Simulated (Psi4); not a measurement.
Rb (SMILES [Rb]), doublet (core potentials on Rb).

Psi4 was given this input:
```
memory 2 GB

molecule {
0 2
  Rb    0.00000000    0.00000000    0.00000000
}

set basis def2-sv(p)
set reference uks

energy('m06-l')
print_variables()
```

Question: Predict the number of basis functions from M06-L/def2-SV(P) in Psi4.

Answer: 24

Question: What is the computed total energy (M06-L/def2-SV(P))?

Answer: -24.068897 Ha

Question: What is the computed <S^2> (M06-L/def2-SV(P))?

Answer: 0.751

These values belong to the state on which the SCF converged, which isn't shown to be the lowest.
